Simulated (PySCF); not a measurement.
C2H8ClNSi. Atoms are numbered in the order given.

```xyz
13

Si     0.0904    -0.3512     0.3178
N      0.8333    -1.5247    -0.7029
Cl     1.3933     1.1867     0.9342
C     -1.3160     0.4757    -0.6058
C     -2.4119    -0.4937    -1.0683
H     -0.3328    -1.0508     1.5577
H      1.4875    -2.1938    -0.3066
H      1.1270    -1.2556    -1.6383
H     -0.8744     1.0102    -1.4665
H     -1.7302     1.2638     0.0464
H     -3.2039     0.0274    -1.6298
H     -1.9991    -1.2823    -1.7165
H     -2.8913    -0.9962    -0.2122
```

Coordinates come from a B3LYP-D3(BJ)/def2-SVP optimisation. One conformer was computed; it need not be the lowest.

Computed with r2SCAN/def2-TZVP (PySCF).

Atomic charges (e):

| atom | meta-Löwdin | IAO |
|---|---|---|
| Si1 | 0.92 | 1.08 |
| N2 | ___ | -0.86 |
| Cl3 | -0.36 | -0.37 |
| C4 | -0.46 | -0.57 |
| C5 | -0.33 | -0.42 |
| H6 | ___ | -0.15 |
| H7 | ___ | 0.28 |
| H8 | ___ | 0.27 |
| H9 | 0.12 | 0.15 |
| H10 | 0.13 | 0.16 |
| H11 | ___ | 0.14 |
| H12 | ___ | 0.15 |
| H13 | ___ | 0.14 |

What belongs in the gaps? (An estimate is asked for; the answer gives what the named calculation found.)


- N2, meta-Löwdin: -0.73
- H6, meta-Löwdin: -0.12
- H7, meta-Löwdin: 0.24
- H8, meta-Löwdin: 0.24
- H11, meta-Löwdin: 0.12
- H12, meta-Löwdin: 0.12
- H13, meta-Löwdin: 0.11

Computed Mayer and Wiberg (Löwdin basis) orders of the bonds:
```json
[
 {"bond": "Si1–N2", "Mayer": "1.17", "Wiberg": "1.55"},
 {"bond": "Si1–Cl3", "Mayer": "1.09", "Wiberg": "1.71"},
 {"bond": "Si1–C4", "Mayer": "1.01", "Wiberg": "1.13"},
 {"bond": "C4–C5", "Mayer": "0.95", "Wiberg": "1.32"},
 {"bond": "Si1–H6", "Mayer": "0.94", "Wiberg": "0.90"},
 {"bond": "N2–H7", "Mayer": "0.92", "Wiberg": "0.95"},
 {"bond": "N2–H8", "Mayer": "0.91", "Wiberg": "0.95"},
 {"bond": "C4–H9", "Mayer": "0.94", "Wiberg": "0.84"},
 {"bond": "C4–H10", "Mayer": "0.94", "Wiberg": "0.84"},
 {"bond": "C5–H11", "Mayer": "0.97", "Wiberg": "0.91"},
 {"bond": "C5–H12", "Mayer": "0.97", "Wiberg": "0.91"},
 {"bond": "C5–H13", "Mayer": "0.98", "Wiberg": "0.91"}
]
```
